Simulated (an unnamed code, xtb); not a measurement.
One start relaxed at several levels (xtb for GFN2-xTB, else the unnamed code in def2-TZVP; the unnamed code runs unrestricted): C2H6ClSi (intended: SMILES C[Si](C)Cl), flat 2D drawing taken as the geometry.

```xyz
10

C     -0.3575     1.2955    -1.0705
Si     0.6608    -0.1196    -0.1825
C     -0.1787    -1.1976     1.2179
Cl     2.5187    -0.4567    -0.6950
H     -0.9226     2.0806    -1.5632
H      0.5065     1.5328    -1.6832
H     -1.2242     1.0575    -0.4560
H     -0.6457    -1.7973     1.9969
H      0.7421    -1.7585     1.3380
H     -1.0995    -0.6366     1.0976
```
Charge 0, spin multiplicity 2.

Bonds are judged by distance (1.2 times the sum of covalent radii, 1.32 for bridging hydrogen, 1.5 where pieces are held stiffly; atoms across a flat four-ring of two O, N, S or halogen bridges, and doubly bridged s-block atoms, are not joined).

The multiplicity alone is fixed; the levels may sit in different spatial states.

| level | first stationary point | lowering from it (kcal/mol) | final structure | point group | Cl–Si bonds (Å) | C–Si bonds (Å) | C–H bonds (Å) | lowest mode (cm⁻¹) | rough cost (core-s, shared machine) |
|---|---|---|---|---|---|---|---|---|---|
| GFN2-xTB | minimum | 0.0 | same bonds | Cs | 2.058 | 1.905 to 1.906 | 1.085 to 1.089 | 105 | - |
| PBE | minimum | 0.0 | same bonds | Cs | 2.093 | 1.884 | 1.098 to 1.102 | 137 | 300 |
| PBE0 | minimum | 0.0 | same bonds | Cs | ___ | ___ | ___ | ___ | 400 |

**Question.** Estimate the withheld PBE0 entries.

**Answer.** 
- PBE0, Cl–Si bonds (Å): 2.075
- PBE0, C–Si bonds (Å): 1.871
- PBE0, C–H bonds (Å): 1.091 to 1.095
- PBE0, lowest mode (cm⁻¹): 142

The run left the plane of its flat start without a push: numerical noise or an electronic solution of lower symmetry broke it.
GFN2-xTB: This xTB method has no spin polarisation; the multiplicity only sets the occupations.
PBE, PBE0: At the end point <S²> = 0.75.
